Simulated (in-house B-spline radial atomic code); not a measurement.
A calculation on the radon ion Rn³⁺ (with a hole in an inner shell): its settings, and results tabulated from the run. All numbers are computed (Dirac-Kohn-Sham LDA VWN5, spherical fractional occupations; Fermi nucleus of rms radius 5.6915 fm) with a B-spline radial code for spherical atoms, not measured.

In the input, a minus or plus after the letter marks the j = l - 1/2 or j = l + 1/2 subshell.

Command:
```bash
python run_scf.py task.json out
```
Settings (nuclear radius in fm, mass in u):
```
Z                86
configuration    1s2 2s2 2p6 3s2 3p6 3d10 4s2 4p6 4d10 4f14 5s2 5p-1 5p+4 5d10 6s2 6p4
hamiltonian      dirac
method           lda,vwn
spin_polarised   False
nucleus          fermi
rms_radius       5.6915
atomic_mass      222.01758
speed_of_light   137.035999084
```

Output (hartree, bohr):
```
 radial grid: 77 intervals, B-splines of order 8, outer radius 51.8919 bohr

 iter        energy (Eh)    residual
    1      -23589.181287    1.14e+00
    2      -23591.364770    1.23e-01
    3      -23591.801905    3.61e-02
    4      -23591.835463    1.49e-02
    5      -23591.838105    4.53e-03
    6      -23591.838646    8.46e-04
    7      -23591.838661    8.42e-05
    8      -23591.838661    1.93e-05
    9      -23591.838661    1.05e-06
   10      -23591.838661    1.68e-08

 total energy                    -23591.83866
 kinetic                           27935.6019
 electron-nucleus                 -59982.9352
 Hartree                            8865.6948
 exchange-correlation               -410.2001

 first-order corrections (not in the total)
   Gaunt                            32.8639
   retardation                      -3.4841
   frequency dependence             -0.7083
   self-energy                      25.4605
   Uehling                          -5.7537
   Wichmann-Kroll                    0.2822
   recoil                            0.0342

 orbital      occ     eigenvalue          <r>       <r^2>       <1/r>     <1/r^2>       <r^4>       r_max    small
 1s1/2      2.000     -3613.4127    0.0150561 0.000315813     109.088     30978.6 2.79323e-07    0.009134  1.09e-01
 2s1/2      2.000      -658.7832    0.0625667  0.00470318     27.2157     4655.35 3.91611e-05      0.0537  2.53e-02
 2p1/2      2.000      -634.4628    0.0510412   0.0032796     27.1945      1479.2   2.277e-05      0.0389  2.55e-02
 2p3/2      4.000      -533.4848    0.0604635  0.00445353     21.0789     609.051  3.8936e-05     0.04709  2.21e-02
 3s1/2      2.000      -162.7269     0.162684   0.0304301      9.9589     1083.75  0.00140356      0.1512  8.59e-03
 3p1/2      2.000      -151.5760       0.1533   0.0274927     9.87827     354.135  0.00120295      0.1404  8.55e-03
 3p3/2      4.000      -128.7416     0.170401   0.0337353      8.2697     148.009  0.00178183      0.1568  7.56e-03
 3d3/2      4.000      -110.4253     0.147522   0.0255416     8.17442     84.0325     0.00115      0.1212  7.45e-03
 3d5/2      6.000      -105.6398     0.152655   0.0272211     7.82872     75.5575  0.00129077      0.1257  7.20e-03
 4s1/2      2.000       -39.9502     0.356721    0.143804     4.25291     288.493    0.029757      0.3382  3.03e-03
 4p1/2      2.000       -35.0193     0.356332    0.144648     4.14718     92.9717   0.0308419      0.3347  2.94e-03
 4p3/2      4.000       -29.2672     0.391713    0.174355     3.58882     39.1177   0.0445999      0.3676  2.55e-03
 4d3/2      4.000       -21.2315      0.39232    0.177616     3.40196     21.0514   0.0492136      0.3569  2.35e-03
 4d5/2      6.000       -20.1588      0.40333    0.187485     3.28032     18.9133   0.0547215      0.3667  2.25e-03
 4f5/2      6.000        -9.6557     0.403601    0.192803     2.97884     10.8704   0.0691313       0.318  1.90e-03
 4f7/2      8.000        -9.3960     0.409344    0.198204     2.93309     10.5091   0.0729676      0.3224  1.86e-03
 5s1/2      2.000        -8.8654     0.764849    0.654509     1.83739     68.9616    0.606369      0.7184  9.01e-04
 5p1/2      1.000        -7.0564     0.804277    0.727194     1.72477     20.9561    0.764254      0.7453  8.15e-04
 5p3/2      4.000        -5.8168     0.885949    0.882099     1.52164     8.94203     1.12669      0.8182  6.91e-04
 5d3/2      4.000        -3.1877      1.03015     1.20958     1.28318     3.97971     2.26682      0.9099  5.11e-04
 5d5/2      6.000        -3.0135      1.06158     1.28467     1.23921     3.56771      2.5612      0.9358  4.84e-04
 6s1/2      2.000        -1.9816      1.73259     3.34803    0.757957     13.0936     15.9955       1.585  2.04e-04
 6p1/2      1.333        -1.4937      1.94815     4.24744    0.666851      3.5215     26.2202       1.754  1.61e-04
 6p3/2      2.667        -1.2975      2.15395     5.18404    0.594283     1.53635     38.8319       1.945  1.33e-04
```

Run time, properties included: 1.1 s on 1 thread of Arm Neoverse V2, with other jobs on the host.

For the Dirac Hamiltonian the kinetic term is c α·p + (β - 1)c².
